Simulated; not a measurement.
Program: an electronic-structure code.

The input (input.yaml):

```yaml
crystal:
  periodic: [false, false, false]
  atoms:
    - { symbol: B, position_ang: [-1.547205, -0.787071, -0.524125] }
    - { symbol: C, position_ang: [-0.010217, -0.359868, -0.511858] }
    - { symbol: O, position_ang: [0.814474, -1.411809, -1.038604] }
    - { symbol: O, position_ang: [0.458153, -0.045682, 0.850304] }
    - { symbol: B, position_ang: [0.752345, 1.203484, 1.18115] }
    - { symbol: Cl, position_ang: [1.308254, 1.500215, 2.858878] }
    - { symbol: H, position_ang: [-2.262114, -0.397145, 0.309865] }
    - { symbol: H, position_ang: [-1.944235, -1.435529, -1.407199] }
    - { symbol: H, position_ang: [0.072725, 0.572806, -1.122761] }
    - { symbol: H, position_ang: [1.741199, -1.009687, -1.028039] }
    - { symbol: H, position_ang: [0.682021, 2.113287, 0.452988] }
basis:
  gaussian: { orbitals: STO-3G }
hamiltonian:
  xc: { name: BHLYP }
  dispersion: d4
md:
  timestep: 0.25
  n_steps: 25
  ensemble: nvt_langevin
  temperature: 500.0
  initial_velocities: maxwell_boltzmann
  seed: 86367
  friction: 0.001
  temperature_schedule: [{ n_steps: 500, end_temperature: 100.0 }]
scf:
  lower_state_search: "off"
```

Command:

```bash
$ dft run input.yaml --threads 1 --pin off --max-ram 2048MiB --backend cpu --events-out ev --progress --plain --runs-dir out
```

Question: What does the program answer?

Answer: The program refused the input.

```
Error: invalid value for `md.temperature_schedule`: takes 500 steps (the sum of its n_steps), more than the run's md.n_steps: 25 — raise that, or shorten the schedule
```

The BHLYP-D4/STO-3G dynamics run behind this (11 atoms in its input) lasted 0.03 s of wall time on one thread of Arm Neoverse V1. The host was shared, and the program was a development build.
